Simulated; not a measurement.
Coulomb parameter of the 5f shell of neutral einsteinium in the model configuration [Rn] 5f9.5 7s2 7p1.5, as a second difference U = [E(n + 0.5) + E(n - 0.5) - 2 E(n)] / (0.5)^2 with all orbitals relaxed. "Bare": the charge of the atom changes with n. "Screened": the 7p shell takes up the change at fixed total charge, which measures U(5f,5f) + U(7p,7p) - 2 U(5f,7p). Method: scalar-relativistic Kohn-Sham, PBE, spin-unpolarised, spherical densities, point nucleus; computed with a radial shooting solver on a logarithmic mesh with Libxc functionals. Estimate both.

Answer. U(bare) = 12.305 eV, U(screened by 7p) = 6.633 eV, against the Slater integral F0(5f,5f) = 22.937 eV with frozen orbitals. The step up makes a negative ion, whose loosely bound charge lowers the bare value.

Time and hardware: 5 timed runs behind this took 0.27 to 0.29 s of wall time each (median 0.28 s), on one thread (processor not recorded).
